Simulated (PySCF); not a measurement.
Predicted microwave data (B3LYP/def2-SVPD in PySCF (dipole) on a GFN2-xTB geometry, gas phase) for one isomer of C5H7F3O:

| Property | Result |
| --- | --- |
| Rotational constants | A = 2959, B = 914.4, C = 821.4 MHz |
| Dipole components | \|μa\| = 3.51 D, \|μb\| = 0.45 D, \|μc\| = 1.19 D |
| Inertial defect | -108.21 u·Å² |
| κ | -0.91 |

**Question.** Which candidate fits, each taken in the one conformer that was computed?
A. `[CH2:1]=[CH:2][CH2:3][O:4][C:5]([F:6])([F:7])[CH2:8][F:9]` with C1–C2–C3–O4 135°, C2–C3–O4–C5 179°, C3–O4–C5–F6 57°, O4–C5–C8–F9 -179°
B. `[F:1][CH:2]([F:3])[C@H:4]([F:5])[CH:6]1[CH2:7][O:8][CH2:9]1` with F1–C2–C4–F5 -154°, C2–C4–C6–C7 -70°
C. `[CH3:1][C@@H:2]1[C@@H:3]([F:4])[C@H:5]1[O:6][CH:7]([F:8])[F:9]` with C3–C5–O6–C7 -72°, C5–O6–C7–F8 -68°

**Answer.** C. It is C[C@@H]1[C@@H](F)[C@H]1OC(F)F, a near-prolate asymmetric top, point group C1. The candidates at the same level (rigid rotor, commonest isotopes):

```json
{"SMILES": "FC(F)[C@H](F)C1COC1", "A (MHz)": "2421", "B (MHz)": "1181", "C (MHz)": "953.1", "μa (D)": "0.72", "μb (D)": "0.79", "μc (D)": "0.19", "Δ (u·Å²)": "-106.58", "point group": "C1", "rotor": "asymmetric top"}
{"SMILES": "C[C@@H]1[C@@H](F)[C@H]1OC(F)F", "A (MHz)": "2959", "B (MHz)": "914.4", "C (MHz)": "821.4", "μa (D)": "3.51", "μb (D)": "0.45", "μc (D)": "1.19", "Δ (u·Å²)": "-108.21", "point group": "C1", "rotor": "near-prolate asymmetric top"}
{"SMILES": "C=CCOC(F)(F)CF", "A (MHz)": "4225", "B (MHz)": "742.4", "C (MHz)": "728.2", "μa (D)": "2.70", "μb (D)": "1.38", "μc (D)": "0.28", "Δ (u·Å²)": "-106.30", "point group": "C1", "rotor": "near-prolate asymmetric top"}
```

`C=CCOC(F)(F)CF` has A 43 % too high; `FC(F)[C@H](F)C1COC1` has B 29 % too high. No structure here is proved a minimum.

Timing: 3 timed runs behind this (TDDFT B3LYP/def2-SVPD; inputs of 16 atoms) took 94 s to 1.9 min of wall time each, on one thread of Arm Neoverse N1 (where recorded). Some hosts were shared, so the times are rough.
